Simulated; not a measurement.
## Ligand exchange: C2H8N2 + SiH4 → C2H9NSi + NH3

Species: C2H8N2 (ethylhydrazine) `CCNN`, singlet; SiH4 `[SiH4]`, singlet; C2H9NSi `CCN[SiH3]`, singlet; NH3 (ammonia) `N`, singlet. The partners trade NH2 for SiH3: N–NH2 and H–SiH3 bonds give way to N–SiH3 and H–NH2.

Shapes, held fixed at every level: PBE0-D4/def2-TZVP. Flexible molecules stand in one conformer, not always the lowest. Programs: an electronic-structure code. Electronic energies: no zero-point or thermal term.

```
               level                    kind  ΔE (kJ/mol)  less CCSD(T)/CBS estimate
       HF/def2-TZVPP            Hartree–Fock       -205.7                       +2.2
   PBE-D4/def2-TZVPP                     GGA       -188.8                      +19.1
 B3LYP-D4/def2-TZVPP           global hybrid       -199.2                       +8.7
  wB97M-V/def2-TZVPP  range-separated hybrid       -201.0                       +6.9
  wB97X-V/def2-TZVPP  range-separated hybrid       -194.1                      +13.8
   B2PLYP/def2-TZVPP           double hybrid       -203.4                       +4.5
     CCSD/def2-TZVPP   coupled cluster or CI       -204.0                       +3.9
CCSD(T)/CBS estimate   coupled cluster or CI       -207.9                        0.0
```

The highest level, CCSD(T)/CBS estimate, gives ΔE = -207.9 kJ/mol; the levels span -207.9 to -188.8. The column of differences is taken from that level and isn't an error. No measured value is set beside it here. The CBS estimate extrapolates MP2 from def2-TZVPP and def2-QZVPP and adds CCSD(T) − MP2 in the triple-zeta set, cores frozen.

Cost: 27 of the runs behind this (inputs of 4 to 13 atoms) needed 0.6 s to 5 min of wall time each (median 2.3 s), on 2 to 4 threads of AMD EPYC or AMD EPYC 7R13 (where recorded). Among them: PBE-D4/def2-TZVPP single point (4 runs), 0.6 to 9.5 s each; CCSD(T)/def2-TZVPP single point (4 runs), 1 s to 4.1 min each. Each time covers all that its run computed. Some hosts were shared, so the times are rough. The program was a development build.
